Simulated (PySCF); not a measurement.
Compound: 3-fluoropyridine, C5H4FN.
SMILES: `Fc1cccnc1`

The closed-shell ground state was solved at several levels (PySCF, density fitting, gas phase, non-relativistic). Isolated species at its PBE0-D3(BJ)/def2-TZVP geometry, gas phase.

| level | basis functions | HOMO (eV) | LUMO (eV) | gap (eV) | dipole (D) |
| --- | --- | --- | --- | --- | --- |
| PBE0/pcSseg-2 | 308 | -7.67 | -1.16 | 6.51 | 2.06 |
| wB97X-D/pcSseg-2 | 308 | -9.43 | 0.61 | 10.04 | 2.09 |
| B97-2/pcSseg-2 | 308 | -7.41 | -1.20 | 6.21 | 2.04 |

Problem. Estimate the row for KT3/pcSseg-2, a basis of 308 functions; the other rows only guide the guess.

Solution. HOMO -6.38 eV, LUMO -2.00 eV, gap 4.38 eV, dipole 1.94 D.

Problem. Over all these levels, which gives the widest orbital gap and which the narrowest?

Solution. wB97X-D/pcSseg-2 (range-separated hybrid) has the widest, 10.04 eV, and KT3/pcSseg-2 (GGA) the narrowest, 4.38 eV. From the narrowest to the widest the HOMO moves by -3.05 eV and the LUMO by +2.61 eV.

Problem. In the pcSseg-2 basis, how does the gap go with the fixed share of exact exchange?

Solution. KT3 (0 %) 4.38 eV; B97-2 (21 %) 6.21 eV; PBE0 (25 %) 6.51 eV. Each rise in the share widens the gap here.

Problem. How far do the dipole and the HOMO energy spread over the levels?

Solution. The dipole runs from 1.94 to 2.09 D (mean 2.03 D) and the HOMO from -9.43 to -6.38 eV.

Wall-clock times with 11 atoms in the input: B97-2/pcSseg-2 NMR shielding, 29 s; PBE0/pcSseg-2 NMR shielding, 32 s; wB97X-D/pcSseg-2 NMR shielding, 39 s; KT3/pcSseg-2 NMR shielding, 44 s. They ran on one thread of Arm Neoverse V2. The times give a sense of scale, and aren't a controlled comparison. The hosts were shared, so the times are rough.
